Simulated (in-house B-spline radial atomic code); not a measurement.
Whole-atom quantities along the 77-electron series, configuration [Xe] 4f14 5d9. Breit and QED terms are first order and not part of the total energy; the density at the nucleus is averaged over the nuclear charge. Computed with an all-electron radial atomic-structure program (B-spline basis): Dirac-Hartree-Fock, average of the configuration, finite nuclei.

```
  ion   Z  E/Z² (Eh)  Σ<r²> (bohr²)  n(0)/Z³ (bohr⁻³)  Lamb diamagnetic shielding (ppm)  repulsion over attraction  Breit energy (eV)  self-energy (eV)  vacuum polarisation (eV)  Dirac less non-relativistic energy (Eh)
 U15+  92    -3.3069         16.586            6.9176                           13785.7                    0.12925             994.64            921.47                   -217.34                                 -2386.41
Np16+  93          ?              ?                 ?                                 ?                          ?                  ?                 ?                         ?                                        ?
Pu17+  94    -3.3467         15.066            7.6168                           14302.9                    0.12647            1075.75           1012.31                    -246.5                                 -2646.12
Am18+  95    -3.3667         14.389            8.0065                           14568.3                    0.12508            1118.27           1060.91                   -262.56                                 -2784.99
Cm19+  96          ?              ?                 ?                                 ?                          ?                  ?                 ?                         ?                                        ?
Bk20+  97     -3.407         13.174            8.9694                           15114.6                    0.12228            1207.52            1164.9                   -298.34                                 -3082.77
Cf21+  98    -3.4273         12.626            9.4287                           15394.8                    0.12088            1254.24           1220.41                   -317.81                                 -3241.39
Es22+  99    -3.4477         12.114             9.941                           15680.7                    0.11948            1302.48           1278.43                   -338.69                                 -3407.37
```

(1) Fill in the row of Np16+.

(2) Fill in the row of Cm19+.

(3) With what power of Z does the column «Breit energy (eV)» change over this range?

Answers

(1) E/Z² (Eh): -3.3269; Σ<r²> (bohr²): 15.796; n(0)/Z³ (bohr⁻³): 7.3536; Lamb diamagnetic shielding (ppm): 14043.1; repulsion over attraction: 0.12785; Breit energy (eV): 1034.63; self-energy (eV): 965.88; vacuum polarisation (eV): -231.75; Dirac less non-relativistic energy (Eh): -2514.01.

(2) E/Z² (Eh): -3.3868; Σ<r²> (bohr²): 13.76; n(0)/Z³ (bohr⁻³): 8.5111; Lamb diamagnetic shielding (ppm): 14839.3; repulsion over attraction: 0.12368; Breit energy (eV): 1162.22; self-energy (eV): 1111.77; vacuum polarisation (eV): -279.99; Dirac less non-relativistic energy (Eh): -2930.83.

(3) A fit of the logarithm of its size against log Z from Z = 92 to 99 has slope 3.68.

Run times: 16 timed runs behind this took 0.08 to 2 s of wall time each (median 0.69 s), on one thread (processor not recorded).
